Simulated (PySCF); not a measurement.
Planning an excited-state job on `OC1=CSC=CC1=S`.

Method: TDDFT PBE0/def2-SVPD, vertical, gas phase, core orbitals frozen in the response (PySCF 2.14.0, density-fitted response routines). Geometry: GFN2-xTB. Work: 8 singlets by full TDDFT, 3 Tamm–Dancoff triplets, polarisability, density fitting. A driver script takes a list of jobs; this job's settings line and coordinates (Å) are shown.

Command:
```bash
OMP_NUM_THREADS=1 python probes_run.py task.json out
```

Input:
```
{"job": {"kind": "uv", "xc": "PBE0", "basis": "def2-SVPD", "nstates": 8, "ntriplets": 3}, "charge": 0, "multiplicity": 1}
O      2.325087     0.193873    -0.450102
C      1.033230    -0.109893    -0.280996
C      0.586833    -1.330092    -0.673421
S     -1.036117    -1.880511    -0.529657
C     -1.813360    -0.531912     0.193415
C     -1.198660     0.623079     0.521889
C      0.180072     0.892216     0.317729
S      0.863100     2.351746     0.753065
H      2.443530     1.110316    -0.106119
H      1.262684    -2.043416    -1.114559
H     -2.865324    -0.690560     0.367787
H     -1.779876     1.414466     0.974942
```

Hardware: one thread, Arm Neoverse N1, shared host.

How large is the basis?

209 functions for 74 electrons, with 828 fitting functions; the fitted three-index integrals, 828 × 209 × 210/2 numbers of 8 bytes, come to 140 MiB.

How long does the run take?

About 69 s. The SCF took 16 cycles.

At this speed, how long would 500 such jobs take on 16 cores, one job a core?

500/16 gives 32 rounds of 69 s, about 37 min of wall time and 9.6 core-hours, if the jobs don't slow each other.

Times come from a shared host and carry two figures at best.

The run converged: HOMO -6.49 eV, LUMO -2.66 eV; lowest singlet 2.69 eV; lowest triplet 1.94 eV (Tamm–Dancoff); mean polarisability 113.4 au.
